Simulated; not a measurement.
Values are calculated unless marked as measured or tabulated.
Ionisation ladder of platinum, from Pt to Pt3+. Each ion is in the ground configuration listed by NIST, and IE = E(next ion) - E(this ion). Level of theory: scalar-relativistic Kohn-Sham, PBEsol, spin-unpolarised, spherical densities, point nucleus (a radial shooting solver on a logarithmic mesh with Libxc functionals).

species	configuration	IE, Delta-SCF (eV)	-e(HOMO) (eV)	HOMO	IE, NIST (eV)	kind	error (eV)
Pt	[Xe] 4f14 5d9 6s1	9.226	5.698	6s	8.959	exp.	+0.267
Pt+	[Xe] 4f14 5d9	19.997	14.333	5d	18.6	exp.	+1.437
Pt2+	[Xe] 4f14 5d8	32.249	25.910	5d	29	theory	+3.249
Pt3+	[Xe] 4f14 5d7	45.684	38.797	5d	43	theory	+2.684

Reference values: NIST Atomic Spectra Database (exp. = measured, semi-emp. = semi-empirical, theory = theoretical value adopted there). Errors are taken from the NIST values before rounding. The ionisation energy per charge of the ion left behind rises most, in proportion, at Pt+ ([Xe] 4f14 5d9), from 9.226 to 9.998 eV. Spin polarisation and multiplet splitting are left out, so open shells lie too high by an amount that depends on their filling. Spin-orbit splitting is averaged out at the scalar-relativistic level.

Beside tabulated values, note that spin-unpolarised runs miss the spin-polarisation part of the exchange energy of open shells.

Run times: 5 timed runs behind this took 0.17 to 3.8 s of wall time each (median 0.17 s), on one thread (processor not recorded).
